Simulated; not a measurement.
Reactions of `BB1CO1`.

Program: an electronic-structure code. Geometries: PBE0-D4/def2-TZVP. ΔE: electronic, gas phase. CCSD(T)/CBS is the MP2 limit (def2-TZVPP, def2-QZVPP) plus CCSD(T) − MP2 in def2-TZVPP, frozen cores. This one scheme is used for every species. DFT in def2-TZVPP. Elements past krypton have def2 core potentials. For In outer-core shells are correlated without core-valence functions, which leaves a few kJ/mol of doubt a bond. Scalar relativity is left out up to krypton. One conformer a species, not always the lowest.

| reaction | CCSD(T)/CBS(def2) (kJ/mol) |
| --- | --- |
| `BB1CO1` + `NCS` → `BSCN` + `B1CO1` | -111 |
| `BB1CO1` + CH₃SH → `BSC` + `B1CO1` | -111 |
| `BB1CO1` + `[InH3]` → `[InH2][B]1CO1` + BH₃ | -10 |
| `BB1CO1` + `BO` → `BOB1CO1` + BH₃ | ? |
| `BB1CO1` + `BC=C` → `B/C=C/B` + `B1CO1` | -15 |
| `BB1CO1` + `C[NH][ZnH]` → `B[N](C)[ZnH]` + `B1CO1` | ? |
| `BB1CO1` + `CNC` → `BN(C)C` + `B1CO1` | ? |
| `BB1CO1` + NH₃ → `NB1CO1` + BH₃ | -94 |
| `BB1CO1` + `[SiH3][SiH2]N[SiH2]Cl` → `BN([SiH2][SiH3])[SiH2]Cl` + `B1CO1` | -127 |

(1) Fill in the missing values. (An estimate is asked.)

Largest T1 diagnostic: 0.016, for `BB1CO1`.

Answers

(1) The calculation gave: `BB1CO1` + `BO` → `BOB1CO1` + BH₃: -81.7 kJ/mol; `BB1CO1` + `C[NH][ZnH]` → `B[N](C)[ZnH]` + `B1CO1`: -167.1 kJ/mol; `BB1CO1` + `CNC` → `BN(C)C` + `B1CO1`: -166.9 kJ/mol.

Wall-clock times of runs on species here: PBE0-D4/def2-TZVP vibrational analysis (19 runs), 3.5 s to 6.3 min each. They ran on 2 to 4 threads of various AMD EPYC, Arm Neoverse and Intel Xeon processors (where recorded). Some shared hosts; development build.
